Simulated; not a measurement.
C3H4Si, SMILES `C#C[C][SiH3]` (charge 0, multiplicity 1).

Cartesian coordinates (Å):
SMILES: C#C[C][SiH3]
```xyz
8

C      2.6200    -0.9270     0.2179
C      1.3967    -0.4226     0.1519
C      0.1918    -0.0945     0.1376
Si    -1.5663     0.3421     0.0640
H      3.4473    -0.2529    -0.0217
H     -1.7761     1.7694     0.4101
H     -2.3845    -0.5101     0.9612
H     -1.9289     0.0955    -1.3553
```
Charge 0, multiplicity 1.

**Question.** Give the natural occupations of the active orbitals, the CASSCF energy and the corrected energy for frozen-core SC-NEVPT2@CASSCF(2e,2o)/cc-pVTZ // PBE0-D3(BJ)/def2-TZVP.

**Answer.** 
```yaml
natural_occupations: 1.92, 0.08
CASSCF energy: -404.7641 Ha
corrected_energy: -405.2937 Ha
```
